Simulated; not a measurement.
Reactions of `C=C[Si](N)(Cl)OC`.

Gas-phase electronic energies from the program, PBE0-D4/def2-TZVP geometries. CCSD(T)/CBS adds triple-zeta CCSD(T) − MP2 to the extrapolated MP2 energy (def2 sets, frozen cores). This one scheme is used for every species, atoms too. DFT in def2-TZVPP. Open shells (•) are unrestricted, without spin–orbit coupling. Spin–orbit coupling would lower the free atoms: a little for C, Cl, O, Si. Elements past krypton have def2 core potentials. For Cd, In outer-core shells are correlated without core-valence functions, so the limit isn't a true one: a few kJ/mol of doubt a bond, and 10 to 20 or more in all where bonds break to atoms. One conformer a species, not always the lowest.

```
                                                                        reaction  ωB97M-V (eV)  r2SCAN-D4 (eV)  ωB97X-V (eV)
                          `C=C[Si](N)(Cl)OC` → 3 C• + Cl• + 8 H• + N• + O• + Si•         61.66           61.45         61.53
                                    `C=C[Si](N)(Cl)OC` → `C=C[SiH](N)Cl` + `C=O`          2.27            2.31          2.27
                              `C=C[Si](N)(Cl)OC` + H–F → `C=C[Si](N)(F)OC` + HCl         -0.50           -0.51         -0.52
                      `C=C[Si](N)(Cl)OC` → `[CH2]` (triplet) + `C=C[Si](N)(O)Cl`          4.01            3.74          4.13
                               `C=C[Si](N)(Cl)OC` + H₂ → `C=C[SiH](N)Cl` + CH₃OH          0.97            1.00          0.94
                          `C=C[Si](N)(Cl)OC` + H–F → `CO[Si](N)(F)Cl` + ethylene         -1.55           -1.57         -1.55
                            `C=C[Si](N)(Cl)OC` + H₂O → `C=C[Si](N)(O)Cl` + CH₃OH          0.05            0.03          0.04
     `C=C[Si](N)(Cl)OC` + orthosilicic acid → `C=CO[Si](O)(O)O` + `CO[SiH](N)Cl`          0.78            0.74          0.73
`C=C[Si](N)(Cl)OC` + `C[O][InH][O]C` → `C[O][In]([CH3])[O]C` + `C=C[Si](N)(O)Cl`         -0.79           -0.81         -0.75
         `C=C[Si](N)(Cl)OC` + `[OH][Cd][F]` → `C=C[Si](N)(F)OC` + `[OH][Cd][Cl]`         -1.39           -1.34         -1.36
```

(1) Give the CCSD(T)/CBS values in the same order. (Best estimate.)

Largest T1 diagnostic: 0.017, for `[OH][Cd][F]`.

## Answers

(1) Computed: 61.43, 2.25, -0.47, 3.96, 0.96, -1.50, 0.08, 0.84, -0.89, -1.40 eV.

Wall-clock times of runs on species here (2 to 15 atoms): PBE0-D4/def2-TZVPP single point (20 runs), 0.05 to 7 s each on 2 to 4 threads, plus one NVIDIA H100 GPU for 5 of the runs; wB97X-V/def2-TZVPP single point (20 runs), 0.15 to 17 s each on 2 to 4 threads, plus one NVIDIA H100 GPU for 5 of the runs; CCSD(T)/def2-TZVPP single point (20 runs), 0.1 s to 6.9 min each on 2 to 4 threads, plus one NVIDIA H100 GPU for 6 of the runs; PBE0-D4/def2-TZVP vibrational analysis (16 runs), 0.15 s to 5.5 min each on 2 to 4 threads, plus one NVIDIA H100 GPU for one of the runs. They ran on various AMD EPYC and Arm Neoverse processors (where recorded). Some hosts and some GPUs were shared, and the program was a development build.
